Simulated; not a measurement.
C2H5BOS2. Total charge 0; spin multiplicity 1. The bonds changed during the relaxation, so this is another structure than the one it started from.

```xyz
11

B     1.169    0.376   -0.519
C     0.546    1.741    0.055
O     0.500    2.874   -0.243
S    -0.223    1.068    1.731
S     0.339   -0.722    0.908
C    -1.161   -1.326    0.121
H     2.360    0.345   -0.352
H     0.790    0.011   -1.599
H    -1.860   -1.647    0.891
H    -0.868   -2.179   -0.495
H    -1.591   -0.542   -0.499
```

Task: List the harmonic frequencies (cm⁻¹, unscaled) at PBE0-D4/def2-TZVP. (Best estimate.)

Result: the program gave: 65, 182, 226, 249, 272, 382, 410, 485, 536, 567, 716, 744, 834, 870, 973, 989, 1022, 1129, 1341, 1444, 1455, 1935, 2527, 2595, 3065, 3166, 3186.

Task: Is this a minimum?

Result: Yes, all 27 modes are real.

Task: Give the ideal-gas thermochemistry at 298.15 K and 1 bar (rigid rotor, harmonic oscillator; point group C1, symmetry number 1).

Result: Zero-point energy 187.6 kJ/mol; H(298) − E = 209.6 kJ/mol; entropy 355.0 J/(mol·K), of which translation 168.6, rotation 115.9, vibration 70.6; G(298) − E = 103.7 kJ/mol. Modes under 100 cm⁻¹ are hindered rotations or soft bends, so the harmonic entropy is rough.

Wall-clock times of runs on this molecule (11 atoms): PBE0-D4/def2-TZVP relaxation, 47 s; PBE0-D4/def2-TZVP vibrational analysis, 3 min. They ran on 4 threads (processor not recorded). The program was a development build.
